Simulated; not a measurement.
Charge is removed step by step from the 6p3/2 level of neutral berkelium, starting from [Hg] 5f9 6p(1/2: 2, 3/2: 4) 7s2. Method: Dirac Kohn-Sham, PBE, spin-unpolarised, spherical densities, finite nucleus; open shells fill j = l - 1/2 first; Fermi nuclear charge, rms radius 5.82 fm (estimated from 0.836 A^(1/3) + 0.57 fm); computed with a radial shooting solver on a logarithmic mesh with Libxc functionals.

removed (e)  E - E(0) (eV)  eigenvalue (eV)  E minus straight line (eV)
0                    0.000          -20.895                       0.000
0.125                2.682          -22.019                      -0.521
0.25                 5.506          -23.173                      -0.899
0.375                8.476          -24.355                      -1.132
0.5                 11.596          -25.561                      -1.215
0.625               14.868          -26.790                      -1.146
0.75                18.294          -28.039                      -0.922
0.875               21.878          -29.308                      -0.541
1                   25.622          -30.594                       0.000

Removing the whole electron costs 25.622 eV by Delta-SCF, against 20.895 eV from minus the eigenvalue at the starting occupation. Slater's transition state (half an electron removed) gives 25.561 eV. Integrating minus the eigenvalue over the occupation (Janak's theorem) gives 25.622 eV. The mean slope of the eigenvalue, de/dn, is 9.70 eV per electron.

Timing: 9 timed runs behind this needed 0.28 s of wall time each, on one thread of Arm Neoverse N1. The hosts were shared with other jobs, which can slow a run.
